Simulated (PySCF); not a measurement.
Species: C4H12AlAs.
SMILES: `[AsH3+][AlH2-][CH]1CCC1`

Torsions of this conformer, `[AsH3+:1][AlH2-:2][CH:3]1[CH2:4][CH2:5][CH2:6]1`: As1–Al2–C3–C4 -50°.

The closed-shell ground state was solved at several levels (PySCF, density fitting, gas phase). Isolated species at its PBE0-D3(BJ)/def2-SVP geometry (one conformer only). Relativistic effects, spin–orbit coupling among them, are left out although an element past zinc is present.

| level | basis functions | HOMO (eV) | LUMO (eV) | gap (eV) | dipole (D) |
| --- | --- | --- | --- | --- | --- |
| BLYP/pcSseg-1 | 193 | -5.50 | -1.01 | 4.49 | 3.23 |
| OPBE/pcSseg-1 | 193 | -5.57 | -1.00 | 4.57 | 3.40 |
| BP86/pcSseg-1 | 193 | -5.72 | -1.20 | 4.52 | 3.32 |
| wB97X-D/pcSseg-1 | 193 | -8.65 | 1.42 | 10.07 | 3.48 |
| HF/pcSseg-1 | 193 | -9.70 | 2.64 | 12.34 | 3.59 |
| B97-2/pcSseg-1 | 193 | -6.57 | -0.33 | 6.24 | 3.40 |

Task: What might PBE/pcSseg-1 (193 basis functions) give for the same quantities?

Result: HOMO -5.61 eV, LUMO -1.12 eV, gap 4.49 eV, dipole 3.33 D.

Task: In the pcSseg-1 basis, how does the gap go with the fixed share of exact exchange?

Result: BLYP (0 %) 4.49 eV; PBE (0 %) 4.49 eV; BP86 (0 %) 4.52 eV; OPBE (0 %) 4.57 eV; B97-2 (21 %) 6.24 eV; HF (100 %) 12.34 eV. Each rise in the share widens the gap here.

Task: How far do the dipole and the HOMO energy spread over the levels?

Result: The dipole runs from 3.23 to 3.59 D (mean 3.39 D) and the HOMO from -9.70 to -5.50 eV.

Wall time of the runs with 18 atoms in the input: HF/pcSseg-1 NMR shielding, 17 s; B97-2/pcSseg-1 NMR shielding, 28 s; wB97X-D/pcSseg-1 NMR shielding, 39 s; PBE/pcSseg-1 NMR shielding, 40 s; OPBE/pcSseg-1 NMR shielding, 40 s; BLYP/pcSseg-1 NMR shielding, 43 s. They ran on one thread (processor not recorded). This isn't a like-for-like benchmark.
